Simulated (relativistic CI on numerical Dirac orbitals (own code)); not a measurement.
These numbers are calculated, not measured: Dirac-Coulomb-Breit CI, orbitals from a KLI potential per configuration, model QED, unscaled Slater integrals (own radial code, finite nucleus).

The strongest absorption lines from the ground level of an ion, among the configurations computed and to levels below about 675 eV (vacuum wavelength in Å, gf): 20.992 (5.3), 21.168 (9.2), 21.224 (0.77), 21.334 (0.87), 21.560 (8.4), 24.924 (0.48), 25.852 (0.57), 28.398 (1.1).

Question: Which ion is it?
A. Cn⁶⁸⁺
B. Cn⁷⁰⁺
C. Sg⁶⁴⁺
D. Cn⁷²⁺

Answer: B. Cn⁷⁰⁺ has 42 electrons and the ground level 4s²4p⁶4d⁶ ³F4; the strongest line goes to 4s²4p⁶4d⁵4f ³F°4. The pattern of lines fixes the number of electrons, and along that sequence the line energies rise steadily with the charge (about as its square where n changes within one kind of shell, about linearly where n is kept but much faster in heavy ions where fine structure, which grows about as Z⁴, sets the gap, and irregularly where shells cross), which fixes Z. Configurations outside the model, such as inner-shell arrays, can give stronger lines. At this charge energies of transitions that change n are usually good to better than 1 %, and those within a shell (Δn = 0) to a few per cent.

LS names give the leading component of a level, which can be under half, so a name can repeat, a term be missing and a line seem to break the LS rules.

The run behind this needed 1.3 s on one thread (processor not recorded).
